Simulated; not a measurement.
Reactions of `CB[BH][GaH2]`.

Isolated molecules relaxed with PBE0-D4/def2-TZVP; ΔE leaves out vibrations. CCSD(T)/CBS adds triple-zeta CCSD(T) − MP2 to the extrapolated MP2 energy (def2 sets, frozen cores). This one scheme is used for every species. Double bonds are as drawn, so ΔE can hold a change between cis and trans. Functionals use def2-TZVPP. Elements past krypton have def2 core potentials. For Ga, Ge, Sb outer-core shells are correlated without core-valence functions, which leaves a few kJ/mol of doubt a bond. Scalar relativity is left out up to krypton. One conformer a species, not always the lowest.

```tsv
reaction	CCSD(T)/CBS(def2) (kcal/mol)
`CB[BH][GaH2]` + `[SbH3]` → `C[BH][SbH2]` + `[BH2][GaH2]`	0.6
`CB[BH][GaH2]` + CH₄ → `C[BH][GaH2]` + `BC`	5.3
`CB[BH][GaH2]` + SiH₄ → `[SiH3][BH][GaH2]` + `BC`	?
`CB[BH][GaH2]` + `[NH2][Ga]([F])[F]` → `[F][Ga]([F])[NH][GaH2]` + `BBC`	-13.0
`CB[BH][GaH2]` + CH₃SH → `C[S][GaH2]` + `BBC`	-21.1
`CB[BH][GaH2]` + `[CH3][GeH2][Cl]` → `C[BH][GeH2][Cl]` + `C[BH][GaH2]`	2.2
`CB[BH][GaH2]` + `C=COC` → `C=COBC` + `C[BH][GaH2]`	-47.6
`CB[BH][GaH2]` + `C#C/N=C/O` → `O/C=[N]/[GaH2]` + `C#CBBC`	?
`CB[BH][GaH2]` + `N[SiH2]F` → `F[SiH2][GaH2]` + `CBBN`	?
`CB[BH][GaH2]` + `[SH][GeH3]` → `CB[S][GeH3]` + `[BH2][GaH2]`	-19.2
```

Fill in the missing values. (Best estimate.)

Computed: `CB[BH][GaH2]` + SiH₄ → `[SiH3][BH][GaH2]` + `BC`: +6.1 kcal/mol; `CB[BH][GaH2]` + `C#C/N=C/O` → `O/C=[N]/[GaH2]` + `C#CBBC`: -31.9 kcal/mol; `CB[BH][GaH2]` + `N[SiH2]F` → `F[SiH2][GaH2]` + `CBBN`: -10.4 kcal/mol.

Largest T1 diagnostic: 0.016, for `O/C=[N]/[GaH2]`.

Wall-clock times of runs on species here (4 to 12 atoms): PBE0-D4/def2-TZVPP single point (26 runs), 0.25 to 7.5 s each; PBE0-D4/def2-TZVP vibrational analysis (22 runs), 1.7 s to 7.4 min each. They ran on 2 to 4 threads of various AMD EPYC, Arm Neoverse and Intel Xeon processors (where recorded). Some hosts were shared with other jobs. The program was a development build.
